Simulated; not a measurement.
## Molecular dynamics of C2H8SiZn

Input:

```yaml
crystal:
  periodic: [false, false, false]
  atoms:
    - { symbol: C, position_ang: [-1.861197, 2.076673, -0.138436] }
    - { symbol: Zn, position_ang: [-0.660422, 0.612231, 0.348089] }
    - { symbol: C, position_ang: [0.533731, -0.859182, 0.867157] }
    - { symbol: Si, position_ang: [1.589973, -1.562455, -0.512334] }
    - { symbol: H, position_ang: [-2.828967, 1.693222, -0.503119] }
    - { symbol: H, position_ang: [-2.063719, 2.730388, 0.725818] }
    - { symbol: H, position_ang: [-1.425661, 2.700283, -0.936604] }
    - { symbol: H, position_ang: [1.191909, -0.497729, 1.678317] }
    - { symbol: H, position_ang: [-0.085879, -1.667323, 1.296884] }
    - { symbol: H, position_ang: [2.475526, -0.506522, -1.098293] }
    - { symbol: H, position_ang: [0.734794, -2.088196, -1.62437] }
    - { symbol: H, position_ang: [2.477012, -2.686589, -0.069307] }
magnetization:
  spin_polarized: true
basis:
  gaussian: { orbitals: def2-SVP }
hamiltonian:
  xc: b3lyp
md:
  timestep: 0.25
  n_steps: 150
  ensemble: nvt_langevin
  temperature: 300.0
  initial_velocities: maxwell_boltzmann
  seed: 783455
  friction: 0.05
```

Launched with:

```bash
$ dft run input.yaml --threads 4 --pin off --max-ram 5120MiB --backend cpu --events-out ev --progress --plain --runs-dir out
```

It starts from a relaxed structure.

Output, in part (one step line in 3, the closing report, with atoms numbered from 0):

```
md step     0: t =     0.00 fs  T =   275.0 K  F+E_penalty+E_count = -58492.87031313 eV  E_kin = 0.426558 eV  (28 SCF iters)
md step     3: t =     0.75 fs  T =   270.6 K  F+E_penalty+E_count = -58492.85641828 eV  E_kin = 0.419800 eV  (26 SCF iters)
md step     6: t =     1.50 fs  T =   242.2 K  F+E_penalty+E_count = -58492.82180077 eV  E_kin = 0.375681 eV  (26 SCF iters)
md step     9: t =     2.25 fs  T =   229.4 K  F+E_penalty+E_count = -58492.77685928 eV  E_kin = 0.355864 eV  (25 SCF iters)
md step    12: t =     3.00 fs  T =   218.9 K  F+E_penalty+E_count = -58492.74303337 eV  E_kin = 0.339543 eV  (26 SCF iters)
md step    15: t =     3.75 fs  T =   200.3 K  F+E_penalty+E_count = -58492.72173286 eV  E_kin = 0.310649 eV  (26 SCF iters)
md step    18: t =     4.50 fs  T =   178.2 K  F+E_penalty+E_count = -58492.72248369 eV  E_kin = 0.276468 eV  (27 SCF iters)
md step    21: t =     5.25 fs  T =   184.4 K  F+E_penalty+E_count = -58492.72581654 eV  E_kin = 0.286089 eV  (29 SCF iters)
md step    24: t =     6.00 fs  T =   192.4 K  F+E_penalty+E_count = -58492.71669562 eV  E_kin = 0.298429 eV  (26 SCF iters)
md step    27: t =     6.75 fs  T =   210.6 K  F+E_penalty+E_count = -58492.68336060 eV  E_kin = 0.326652 eV  (26 SCF iters)
md step    30: t =     7.50 fs  T =   194.5 K  F+E_penalty+E_count = -58492.63778777 eV  E_kin = 0.301742 eV  (26 SCF iters)
md step    33: t =     8.25 fs  T =   200.8 K  F+E_penalty+E_count = -58492.59659377 eV  E_kin = 0.311484 eV  (26 SCF iters)
md step    36: t =     9.00 fs  T =   218.6 K  F+E_penalty+E_count = -58492.57812246 eV  E_kin = 0.339074 eV  (25 SCF iters)
md step    39: t =     9.75 fs  T =   218.7 K  F+E_penalty+E_count = -58492.58977478 eV  E_kin = 0.339299 eV  (25 SCF iters)
md step    42: t =    10.50 fs  T =   226.4 K  F+E_penalty+E_count = -58492.61081723 eV  E_kin = 0.351153 eV  (26 SCF iters)
md step    45: t =    11.25 fs  T =   246.3 K  F+E_penalty+E_count = -58492.61580635 eV  E_kin = 0.382054 eV  (26 SCF iters)
md step    48: t =    12.00 fs  T =   256.1 K  F+E_penalty+E_count = -58492.58663493 eV  E_kin = 0.397247 eV  (26 SCF iters)
md step    51: t =    12.75 fs  T =   196.5 K  F+E_penalty+E_count = -58492.55594099 eV  E_kin = 0.304845 eV  (26 SCF iters)
md step    54: t =    13.50 fs  T =   179.3 K  F+E_penalty+E_count = -58492.54080450 eV  E_kin = 0.278072 eV  (25 SCF iters)
md step    57: t =    14.25 fs  T =   201.9 K  F+E_penalty+E_count = -58492.55137675 eV  E_kin = 0.313229 eV  (25 SCF iters)
md step    60: t =    15.00 fs  T =   263.3 K  F+E_penalty+E_count = -58492.58630026 eV  E_kin = 0.408374 eV  (26 SCF iters)
md step    63: t =    15.75 fs  T =   284.1 K  F+E_penalty+E_count = -58492.61811938 eV  E_kin = 0.440727 eV  (25 SCF iters)
md step    66: t =    16.50 fs  T =   288.1 K  F+E_penalty+E_count = -58492.62153508 eV  E_kin = 0.446891 eV  (26 SCF iters)
md step    69: t =    17.25 fs  T =   263.4 K  F+E_penalty+E_count = -58492.60144543 eV  E_kin = 0.408579 eV  (26 SCF iters)
md step    72: t =    18.00 fs  T =   208.3 K  F+E_penalty+E_count = -58492.57074585 eV  E_kin = 0.323106 eV  (26 SCF iters)
md step    75: t =    18.75 fs  T =   175.9 K  F+E_penalty+E_count = -58492.55023856 eV  E_kin = 0.272824 eV  (25 SCF iters)
md step    78: t =    19.50 fs  T =   205.6 K  F+E_penalty+E_count = -58492.54718144 eV  E_kin = 0.318967 eV  (25 SCF iters)
md step    81: t =    20.25 fs  T =   216.3 K  F+E_penalty+E_count = -58492.55564107 eV  E_kin = 0.335531 eV  (26 SCF iters)
md step    84: t =    21.00 fs  T =   201.7 K  F+E_penalty+E_count = -58492.56287629 eV  E_kin = 0.312816 eV  (26 SCF iters)
md step    87: t =    21.75 fs  T =   208.3 K  F+E_penalty+E_count = -58492.56343607 eV  E_kin = 0.323174 eV  (26 SCF iters)
md step    90: t =    22.50 fs  T =   190.1 K  F+E_penalty+E_count = -58492.56704044 eV  E_kin = 0.294870 eV  (29 SCF iters)
md step    93: t =    23.25 fs  T =   183.5 K  F+E_penalty+E_count = -58492.58625836 eV  E_kin = 0.284563 eV  (25 SCF iters)
md step    96: t =    24.00 fs  T =   186.0 K  F+E_penalty+E_count = -58492.60240437 eV  E_kin = 0.288563 eV  (25 SCF iters)
md step    99: t =    24.75 fs  T =   196.5 K  F+E_penalty+E_count = -58492.61544637 eV  E_kin = 0.304733 eV  (26 SCF iters)
md step   102: t =    25.50 fs  T =   180.1 K  F+E_penalty+E_count = -58492.60843833 eV  E_kin = 0.279409 eV  (26 SCF iters)
md step   105: t =    26.25 fs  T =   157.4 K  F+E_penalty+E_count = -58492.57541571 eV  E_kin = 0.244189 eV  (26 SCF iters)
md step   108: t =    27.00 fs  T =   160.7 K  F+E_penalty+E_count = -58492.52977455 eV  E_kin = 0.249260 eV  (25 SCF iters)
md step   111: t =    27.75 fs  T =   154.5 K  F+E_penalty+E_count = -58492.49622078 eV  E_kin = 0.239663 eV  (24 SCF iters)
md step   114: t =    28.50 fs  T =   169.2 K  F+E_penalty+E_count = -58492.49435808 eV  E_kin = 0.262435 eV  (25 SCF iters)
md step   117: t =    29.25 fs  T =   155.1 K  F+E_penalty+E_count = -58492.51476236 eV  E_kin = 0.240506 eV  (26 SCF iters)
md step   120: t =    30.00 fs  T =   209.5 K  F+E_penalty+E_count = -58492.55195382 eV  E_kin = 0.324980 eV  (26 SCF iters)
md step   123: t =    30.75 fs  T =   257.4 K  F+E_penalty+E_count = -58492.58179406 eV  E_kin = 0.399261 eV  (26 SCF iters)
md step   126: t =    31.50 fs  T =   221.3 K  F+E_penalty+E_count = -58492.59365485 eV  E_kin = 0.343198 eV  (26 SCF iters)
md step   129: t =    32.25 fs  T =   248.1 K  F+E_penalty+E_count = -58492.58141933 eV  E_kin = 0.384831 eV  (26 SCF iters)
md step   132: t =    33.00 fs  T =   260.3 K  F+E_penalty+E_count = -58492.55553578 eV  E_kin = 0.403699 eV  (25 SCF iters)
md step   135: t =    33.75 fs  T =   234.9 K  F+E_penalty+E_count = -58492.53620339 eV  E_kin = 0.364352 eV  (25 SCF iters)
md step   138: t =    34.50 fs  T =   227.5 K  F+E_penalty+E_count = -58492.52738611 eV  E_kin = 0.352945 eV  (25 SCF iters)
md step   141: t =    35.25 fs  T =   208.3 K  F+E_penalty+E_count = -58492.52380226 eV  E_kin = 0.323095 eV  (25 SCF iters)
md step   144: t =    36.00 fs  T =   176.6 K  F+E_penalty+E_count = -58492.52660935 eV  E_kin = 0.273974 eV  (26 SCF iters)
md step   147: t =    36.75 fs  T =   193.8 K  F+E_penalty+E_count = -58492.53390521 eV  E_kin = 0.300585 eV  (26 SCF iters)
md step   150: t =    37.50 fs  T =   154.5 K  F+E_penalty+E_count = -58492.55050188 eV  E_kin = 0.239571 eV  (30 SCF iters)
Total energy: -58492.55079571 eV, -2149.5615940674 hartree
Atom 0 at    -1.885008     2.088136    -0.227791 Å, force     0.088018    -0.116528     0.835852 eV/Å
Atom 1 at    -0.721332     0.603775     0.351816 Å, force    -0.252059     0.368296    -0.575109 eV/Å
Atom 2 at     0.363077    -0.935807     0.816007 Å, force    -1.034605    -0.618756     0.417024 eV/Å
Atom 3 at     1.615383    -1.504642    -0.447783 Å, force     0.180736     0.926658    -1.307175 eV/Å
Atom 4 at    -2.884952     1.680478    -0.454047 Å, force     0.100105     0.037984    -0.431556 eV/Å
Atom 5 at    -2.064198     2.691618     0.702252 Å, force     0.329375     0.173168    -0.769554 eV/Å
Atom 6 at    -1.439040     2.657679    -1.082218 Å, force    -0.472291    -0.123512     0.621252 eV/Å
Atom 7 at     0.726782    -0.721163     1.833742 Å, force     0.634338     0.025292    -0.092067 eV/Å
Atom 8 at    -0.407910    -1.728682     1.030221 Å, force     0.442331     0.180814    -0.389847 eV/Å
Atom 9 at     2.502872    -0.293361    -0.908099 Å, force    -0.366149    -0.910164     0.576386 eV/Å
Atom 10 at     1.079128    -1.979055    -1.818161 Å, force    -0.211129     0.316763     0.788174 eV/Å
Atom 11 at     2.381915    -2.680305    -0.029382 Å, force     0.561328    -0.260016     0.326618 eV/Å
Dipole moment:    -0.210532     0.088089     0.279170 e Å
```

All steps were run. The mean temperature of the second half is 34 % below the set value. A run of 0.037 ps of so small a system gives no equilibrium averages.

The same pairs are bonded in the first frame and the last. Pairs count as bonded within 1.25 times the sum of covalent radii (0.12 Å more for H–H).

Last frame:

```xyz
12
Properties=species:S:1:pos:R:3
C -1.885 2.088 -0.228
Zn -0.721 0.604 0.352
C 0.363 -0.936 0.816
Si 1.615 -1.505 -0.448
H -2.885 1.681 -0.454
H -2.064 2.692 0.702
H -1.439 2.658 -1.082
H 0.727 -0.721 1.834
H -0.408 -1.729 1.030
H 2.503 -0.293 -0.908
H 1.079 -1.979 -1.818
H 2.382 -2.680 -0.029
```

The run took 13 min on 4 threads of Arm Neoverse N1, on a shared host, peak memory 0.41 GiB.
